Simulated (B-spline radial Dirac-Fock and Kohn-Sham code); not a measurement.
Successive ionisation energies of nobelium: Dirac-Fock against NIST

Level of theory: Dirac-Fock ΔSCF + Breit + QED; a B-spline atomic structure program. Each value is the difference of the configuration-average energies of two neighbouring ions in their tabulated ground configurations. The model has no electron correlation. NIST's values refer to the lowest levels; many for high charge states are themselves semi-empirical or theoretical. Where a p, d or f shell is open in either ion the computed value averages over both j values and all terms, while the table refers to the lowest levels; that difference holds spin-orbit splitting (largest in heavy or highly charged ions), term energies where several electrons share open shells, and correlation, and it can reach 10 % or more.

```
  ion      configuration  computed (eV)    NIST (eV)         kind  NIST − computed (eV)
No⁶³⁺           [Kr] 4d3         4261.6    4320 ± 19  theoretical                +58.35
No⁶⁴⁺           [Kr] 4d2         4349.5    4413 ± 24  theoretical                +63.46
No⁶⁵⁺           [Kr] 4d1         4438.1    4500 ± 30  theoretical                +61.94
No⁶⁶⁺  [Ar] 3d10 4s2 4p6         5032.0    4850 ± 40  theoretical               -181.99
No⁶⁷⁺  [Ar] 3d10 4s2 4p5         5120.3    4930 ± 40  theoretical               -190.31
No⁶⁸⁺  [Ar] 3d10 4s2 4p4         5209.1    5030 ± 50  theoretical               -179.13
No⁶⁹⁺  [Ar] 3d10 4s2 4p3         5298.4    5110 ± 50  theoretical               -188.43
No⁷⁰⁺  [Ar] 3d10 4s2 4p2         5388.2    5750 ± 60  theoretical               +361.77
No⁷¹⁺  [Ar] 3d10 4s2 4p1         5478.5    5850 ± 60  theoretical               +371.49
No⁷²⁺      [Ar] 3d10 4s2         6109.1    6110 ± 70  theoretical                 +0.88
No⁷³⁺      [Ar] 3d10 4s1         6208.6    6210 ± 90  theoretical                 +1.42
No⁷⁴⁺          [Ar] 3d10         9799.5    9680 ± 90  theoretical               -119.45
No⁷⁵⁺           [Ar] 3d9         9996.8   9860 ± 100  theoretical               -136.81
No⁷⁶⁺           [Ar] 3d8        10195.8  10060 ± 110  theoretical               -135.79
```

Task: Where in this range is the largest relative jump, and why?

Result: From No⁷³⁺ (6208.6 eV) to No⁷⁴⁺ (9799.5 eV), a factor of 1.58. The configuration goes from [Ar] 3d10 4s1 to [Ar] 3d10, so the next electron comes out of a deeper subshell.
